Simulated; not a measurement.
Neutral hydrogen, 1 electrons, occupied as 1s1.

All-electron calculation, non-relativistic Kohn-Sham, PBE, spin-polarised, spherical densities, point nucleus; open shells are filled with parallel spins first. Program: a radial shooting solver on a logarithmic mesh with Libxc functionals.

Energy parts (Ry):
total: -0.99998
kinetic: 0.98962
electron-nucleus: -1.98833
Hartree: 0.61365
exchange-correlation: -0.61493

Orbitals (lengths in bohr, moments of r in powers of bohr):
1s up: occ. 1; eigenvalue (Ry) -0.55818; <r^2> 3.238

The highest occupied level is 1s up at -7.594 eV. Spin moment in Bohr magnetons: 1.

Run on one thread of a shared host, so times are rough (Arm Neoverse V2): 0.03 s of CPU time, 0.03 s wall, 13 iterations on 2496 mesh points.
